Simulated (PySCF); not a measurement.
Species: C5H9BO3.
Numbering: `[CH3:1][O:2][CH2:3][B@@H-:4]1[O:5][CH:6]=[CH:7][CH:8]=[O+:9]1`

Geometry (PBE0-D3(BJ)/def2-SVP, Å), atoms numbered from 1 in this order:
```xyz
18
C5H9BO3 angstrom
C      2.4067    0.6312    0.6816
O      1.1132    0.2720    0.3271
C      1.0064   -0.3090   -0.9544
B     -0.5244   -0.6412   -1.2676
O     -1.3348    0.6633   -1.1692
C     -1.8928    1.0198   -0.0879
C     -2.0373    0.1926    1.0221
C     -1.6312   -1.1288    0.8644
O     -1.0615   -1.5790   -0.1757
H      3.0914   -0.2416    0.7046
H      2.3807    1.0775    1.6873
H      2.8398    1.3744   -0.0192
H      1.4073    0.3800   -1.7292
H      1.6199   -1.2338   -1.0162
H     -0.7374   -1.1467   -2.3515
H     -2.3188    2.0347   -0.0918
H     -2.5364    0.5331    1.9266
H     -1.8417   -1.8779    1.6426
```

NICS is the negative of the GIAO shielding at a point without a nucleus: at the ring centre (0) and 1 Å above and below it (1); zz is the component along the ring normal. Level: GIAO PBE0/pcSseg-1 (PySCF, non-relativistic, gas phase) on the PBE0-D3(BJ)/def2-SVP geometry, one conformer.

Ring bond lengths (Å), with Mayer bond orders in brackets: B4–O5 1.539 (0.66), O5–C6 1.268 (1.42), C6–C7 1.392 (1.38), C7–C8 1.391 (1.38), C8–O9 1.269 (1.41), O9–B4 1.536 (0.66).

Q: Give the NICS values of each ring in ppm.

A: 
| ring | type | NICS(0) | NICS(1), two faces | NICS(1)zz, two faces | rms pucker (Å) | centre to ring atoms, mean (Å) |
| --- | --- | --- | --- | --- | --- | --- |
| B4–O5–C6–C7–C8–O9 | 6-membered ring with B and 2 O; formal bonds 2 double, 4 single | 5.3 | 1.2 / 2.1 | 7.2 / 4.5 | 0.10 | 1.39 |

Q: What do they say, and how far can they be read as aromaticity?

A: 
- B4–O5–C6–C7–C8–O9: mean NICS(1)zz 5.8 ppm, deshielded. B4 has four or more neighbours, so the value isn't read as a sign of a π ring current.

Q: What is the mean of the two in-plane components of NICS at the first NICS(1) probe listed for ring B4–O5–C6–C7–C8–O9, 1 Å off the ring?

A: The isotropic value is a third of the trace: (3 × 1.2 − (7.2))/2 = -1.8 ppm.

Q: How do the values depend on the level or the medium?

A: 
```
                 level  NICS(0), B4–O5–C6–C7–C8–O9  mean NICS(1)zz, B4–O5–C6–C7–C8–O9
    PBE0/pcSseg-1, gas                         5.3                                5.8
mPW1PW91/pcSseg-1, gas                         5.2                                5.7
```

The geometry is the same throughout.

Time: 1.9 min (with the writing of density and orbital grids); peak memory 0.91 GiB. Hardware: one thread, Intel Xeon at 2.50 GHz (x86_64), on a shared host. This is the whole shielding run at PBE0/pcSseg-1, SCF included.
